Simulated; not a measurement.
Hg2O2⁻. The state is a doublet with charge -1. Geometry relaxed at r2SCAN-D4/def2-TZVPD.

Cartesian coordinates in Å:
```
Hg -1.556 0.689 1.393
Hg 1.691 0.614 0.627
O 0.381 -0.441 -1.450
O -0.516 -0.862 -0.570
```

In the def2 sets Hg takes a core potential; there is no spin–orbit coupling. The structure holds one bond between oxygen atoms, so isomers without such links may lie far lower. The relaxation made no stability test and no search for a lower SCF solution. The structure comes from a short search, and lower isomers may exist.

**Question.** Estimate the harmonic wavenumbers at UKS r2SCAN-D4/def2-TZVPD (unscaled). Is this a minimum?

**Answer.** 25, 38, 79, 144, 157, 1153 cm⁻¹. Yes, no mode is imaginary beyond noise. Zero-point energy 9.5 kJ/mol. It took 2.1 min on 4 threads of Arm Neoverse V1 on a shared host.
